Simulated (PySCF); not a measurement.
Estimate the missing entries of this data sheet.

[(Me)2Al]2S, C₄H₁₂Al₂S.
Z-matrix (Å and degrees, PBE0-D3(BJ)/def2-SVP geometry), rows numbered from 1:
```
Al
C   1  1.9526
C   1  1.9565  2  121.58
S   1  2.2002  2  115.39  3   178.02
Al  4  2.1960  1  105.82  2   158.81
C   5  1.9568  4  122.69  1   -21.74
C   5  1.9528  4  114.68  1   160.72
H   2  1.1014  1  112.89  3    -8.89
H   2  1.1024  1  111.26  3  -130.73
H   2  1.1037  1  110.36  3   111.51
H   3  1.1043  1  110.63  2   -71.07
H   3  1.1000  1  114.94  2   167.26
H   3  1.1039  1  109.38  2    45.55
H   6  1.1037  5  109.65  4  -134.14
H   6  1.1002  5  114.57  4   -12.49
H   6  1.1042  5  110.68  4   108.92
H   7  1.1013  5  113.40  4   175.49
H   7  1.1031  5  110.36  4   -63.25
H   7  1.1032  5  110.58  4    53.96
```

```csv
property,level,value
"rotational constants A, B, C",PBE0-D3(BJ)/def2-SVP,?
dipole moment,B3LYP/def2-SVPD,?
HOMO energy,B3LYP/def2-SVPD,?
LUMO energy,B3LYP/def2-SVPD,-0.98 eV
lowest singlet excitation,TDDFT B3LYP/def2-SVPD,?
lowest triplet excitation (Tamm–Dancoff),TDA B3LYP/def2-SVPD,4.85 eV
static isotropic polarisability,B3LYP/def2-SVPD,126.6 au
electronic spatial extent ⟨r²⟩ about the centre of nuclear charge,B3LYP/def2-SVPD,?
13C chemical shifts (computed TMS as zero) by class,GIAO B3LYP/pcSseg-1 (pcSseg-2 on Al),-4.2 (C2/C3/C6/C7) ppm
1H chemical shifts (computed TMS as zero) by class,GIAO B3LYP/pcSseg-1 (pcSseg-2 on Al),-0.19 (H8/H9/H10/H11/H12/H13/H14/H15/H16/H17/H18/H19) ppm
"isotropic shieldings of nuclei other than C and H, by class",GIAO B3LYP/pcSseg-1 (pcSseg-2 on Al),"266 (Al1/Al5), 612 (S4) ppm"
core binding energies,"ΔSCF SCAN, pcX-2 on the ionised atom, pcseg-1 elsewhere, spin-free X2C, 2p3/2 from a spin–orbit splitting computed afterwards within the 2p shell","S2p3/2 167.6 (S4), C1s 289.5 (C2/C3/C6/C7), Al1s 1566.3 (Al1/Al5), S1s 2475.3 (S4) eV"
```

Electronic properties: PySCF, gas phase, density fitting. NMR classes are plain means over equivalent atoms (diastereotopic ones count apart unless rotation or inversion swaps them), as if these changed places fast; in this geometry the members of some classes differ.

Question: The electronic spatial extent ⟨r²⟩ about the centre of nuclear charge?

Answer: 1929 bohr².

Question: What is the lowest singlet excitation?

Answer: 5.17 eV (240 nm, f = 0.041).

Question: Give the rotational constants A, B, C.

Answer: 2.271, 0.776, 0.620 GHz.

Question: Give the HOMO energy.

Answer: -7.09 eV.

Question: What is the dipole moment?

Answer: 1.62 D.

The rotational constants make it an asymmetric top with κ = (2B − A − C)/(A − C) = -0.81, nearer the prolate limit (−1). With B = h/(8π²I), that is 505.379 GHz u Å² over I, the principal moments of inertia are 222.5, 651.0 and 815.5 u Å² (most abundant isotopes); the inertial defect Ic − Ia − Ib is -58.0 u Å² (zero for a rigid planar frame, negative otherwise). The polarisability is 18.76 Å³ as a volume (1 au = 0.148185 Å³), or 1.62 au for each of the 78 electrons.

For the NMR shielding job (B3LYP/pcSseg-1 (pcSseg-2 on Al)), the run took 37 s of wall time on one thread of an Arm Neoverse V1, shared host with 32 logical CPUs at a one-minute load of 8.9, and the process peaked at 1.2 GiB of memory.

One conformer stands for the species.
